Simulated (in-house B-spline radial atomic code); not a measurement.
## Response and correlation of Mc3+

Closed shell [Rn] 5f14 6d10 7s2. Computed with a B-spline radial code for spherical atoms: Dirac-Hartree-Fock, relativistic RPA (time-dependent Dirac-Hartree-Fock) for the response and second-order many-body perturbation theory for correlation, no-pair Dirac-Coulomb Hamiltonian, finite nucleus.

The configuration is carried over from the isoelectronic series.

Command:
```bash
python run_mb.py task.json out
```
Settings (nuclear radius in fm, box in bohr, cutoff in hartree):
```
basis_form          2
Z                   115
core_configuration  [Rn] 5f14 6d10 7s2
rms_radius          6.10357
mass_number         290
speed_of_light      137.036
box_radius          14.844
lmax                7
intervals           62
virtual_cutoff      330625.0
```

Time taken, with all properties: 22 s on 1 thread of Intel(R) Xeon(R) 6975P-C, with other jobs on the host.

```json
{"multipole (bohr³, bohr⁵, bohr⁷)": "dipole", "uncoupled": "12.732", "coupled RPA": "10.123"}
{"multipole (bohr³, bohr⁵, bohr⁷)": "quadrupole", "uncoupled": "19.784", "coupled RPA": "?"}
{"multipole (bohr³, bohr⁵, bohr⁷)": "octupole", "uncoupled": "153.1", "coupled RPA": "198.98"}
```

Task: What is the coupled quadrupole polarisability?

Result: 23.315 atomic units, +18 % against the uncoupled value.

Task: Which subshells carry the dipole polarisability?

Result: 7s1/2 59.5 %, 6d5/2 24.8 %, 6d3/2 16.1 %.

Task: What does the dipole shielding factor come to?

Result: The dipole shielding factor is 0.952, against the exact N/Z = 112/115 = 0.974 of the non-relativistic theorem.

Dipole polarisability at imaginary frequency:

```
u (Eh)  α(iu) (bohr³)
     0          10.12
  0.16          9.653
   0.4           8.18
   0.8          5.972
   1.2          4.466
   1.6          3.453
   2.4          2.239
   3.2          1.576
     4          1.177
   5.6         0.7421
     8         0.4432
    12         0.2372
    16          0.148
    24         0.0736
    40        0.02938
    80       0.008095
```

Task: What dispersion coefficients follow for two such ions (the dispersion part alone)?

Result: C6 = (3/π)∫α(iu)²du = 81.6 hartree·bohr⁶ and C8 = 1117 hartree·bohr⁸.

Lowest J = 1 odd-parity excitations:

```csv
energy (eV),oscillator strength,leading channel,weight
8.8539,0.129,7s1/2 → p1/2,0.965
18.359,0.0062,6d3/2 → p1/2,0.716
19.113,1.32,7s1/2 → p3/2,0.633
22.725,1.26,6d5/2 → p3/2,0.898
27.137,0.13,6d3/2 → p3/2,0.969
30.143,0.0316,7s1/2 → p1/2,0.989
32.503,0.015,7s1/2 → p3/2,0.983
35.677,0.0492,6d5/2 → f5/2,0.783
```

For an outer ns² shell RPA puts the lowest triplet far too low, and second order misses the ns²-np² near-degeneracy.

Second-order correlation energy by the highest angular momentum of the excited pair (hartree): s -0.06783, p -0.4607, d -0.9895, f -2.12, g -3.012, h -1.03, i -0.4748, k -0.2379.

Task: What is the second-order correlation energy at the partial-wave limit?

Result: The listed waves sum to -8.3927 hartree; extrapolating the increments as (l + 1/2)⁻⁴ gives -8.8791 hartree, -2.16 eV per electron.
